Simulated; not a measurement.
Ds I, 110 electrons, occupied as [Rn] 5f14 6d9 7s1 (a chosen configuration; the ground configuration is not known).

All-electron calculation, scalar-relativistic Kohn-Sham, r2SCAN, spin-unpolarised, spherical densities, finite nucleus; meta-GGA in the generalised Kohn-Sham scheme; Fermi nuclear charge, rms radius 6.05 fm (estimated from 0.836 A^(1/3) + 0.57 fm). Program: a radial shooting solver on a logarithmic mesh with Libxc functionals.

Energy parts (hartree):
| part | energy |
|---|---|
| total | -44680.0211 |
| kinetic | 58219.6191 |
| electron-nucleus | -118266.9848 |
| Hartree | 16026.1566 |
| exchange-correlation | -658.8120 |

Orbitals (lengths in bohr, moments of r in powers of bohr; r(90%) holds 90 % of the orbital's charge):
orbital  occ.  eigenvalue (hartree)  r(90%)       <r^4>      <r^2>
1s          2             -6728.861  0.0193   6.992e-08  0.0001500
2s          2             -1358.984  0.0674   8.616e-06   0.002184
2p          6             -1034.298  0.0700  0.00001010   0.002233
3s          2             -362.8523   0.164   0.0003056    0.01417
3p          6             -275.7956   0.180   0.0004421    0.01679
3d         10             -220.6879   0.171   0.0003559    0.01432
4s          2             -102.6758   0.339    0.005723    0.06340
4p          6             -74.43269   0.381    0.009099    0.07935
4d         10             -53.35982   0.402     0.01111    0.08570
4f         14             -33.52270   0.396     0.01029    0.07806
5s          2             -25.95788   0.663     0.08552     0.2484
5p          6             -16.68946   0.767      0.1533     0.3301
5d         10              -9.07969   0.885      0.2676     0.4267
5f         14              -2.07673    1.14      0.7551     0.6607
6s          2              -4.39880    1.38       1.617      1.069
6p          6              -1.98211    1.77       4.316      1.708
6d          9              -0.21459    3.00       38.10      4.421
7s          1              -0.29712    3.89       99.66      7.897

The highest occupied level is 6d at -5.839 eV. Summed over all electrons, <r^2> = 78.91 bohr^2, which gives a Langevin (diamagnetic) susceptibility term of -62.5 x 10^-6 cm^3/mol.

Timing: the calculation behind this needed 0.16 s of wall time on one thread (processor not recorded).
